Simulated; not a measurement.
Reactions of CH6AlNOZn (`[CH3][Zn][O][AlH][NH2]`).

Isolated molecules relaxed with PBE0-D4/def2-TZVP; ΔE leaves out vibrations. CCSD(T)/CBS is the MP2 limit (def2-TZVPP, def2-QZVPP) plus CCSD(T) − MP2 in def2-TZVPP, frozen cores. This one scheme is used for every species, atoms too. For atomizations the MP2-based limit and the directly extrapolated one differ by several kJ/mol either way, and by 10 to 25 for some Ge, Se and Sn compounds, so smaller differences from it don't rank the levels. Open shells (•) are unrestricted, without spin–orbit coupling. Spin–orbit coupling would lower the free atoms: a little for Al, C, O. Scalar relativity is left out up to krypton. One conformer a species, not always the lowest.

Order these by ΔE at CCSD(T)/CBS, lowest first. (Best estimate.)
A. `[CH3][Zn][O][AlH][NH2]` → Al• + C• + 6 H• + N• + O• + Zn (atom)
B. `[CH3][Zn][O][AlH][NH2]` + `F[Si](F)(F)S` → `[CH3][Zn][S][Si](F)(F)F` + `[NH2][AlH][OH]`
C. `[CH3][Zn][O][AlH][NH2]` + `B1C[SiH2]1` → `[CH3][Zn][CH]1B[SiH2]1` + `[NH2][AlH][OH]`
D. `[CH3][Zn][O][AlH][NH2]` + `CN([SiH3])[SiH3]` → `[CH3][Zn][N]([SiH3])[SiH3]` + `C[O][AlH][NH2]`
E. `[CH3][Zn][O][AlH][NH2]` + `CCC=O` → `[CH3][Zn][CH2]C=O` + `C[O][AlH][NH2]`
F. `[CH3][Zn][O][AlH][NH2]` + `C[Si](C)(C)O` → `[CH3][Zn][O][Si](C)(C)C` + `[NH2][AlH][OH]`
G. `[CH3][Zn][O][AlH][NH2]` + `N=CO` → `[CH3][Zn][O]C=N` + `[NH2][AlH][OH]`
H. `[CH3][Zn][O][AlH][NH2]` + `CNC` → `[CH3][Zn][N](C)C` + `[NH2][AlH][OH]`

B (-0.59 eV), F (-0.04 eV), C (+0.09 eV), G (+0.23 eV), D (+0.42 eV), H (+0.65 eV), E (+1.35 eV), A (+38.41 eV).

Largest T1 diagnostic: 0.018, for Al•.

Wall times of runs on species here (6 to 19 atoms): PBE0-D4/def2-TZVPP single point (17 runs), 0.85 to 9 s each on 2 to 4 threads, plus one NVIDIA H100 GPU for 4 of the runs; PBE0-D4/def2-TZVP vibrational analysis (14 runs), 23 s to 2.9 min each on 2 to 4 threads, plus one NVIDIA H100 GPU for 4 of the runs. They ran on various AMD EPYC, Arm Neoverse and Intel Xeon processors (where recorded). Some hosts and some GPUs were shared, so the times are rough. The program was a development build.
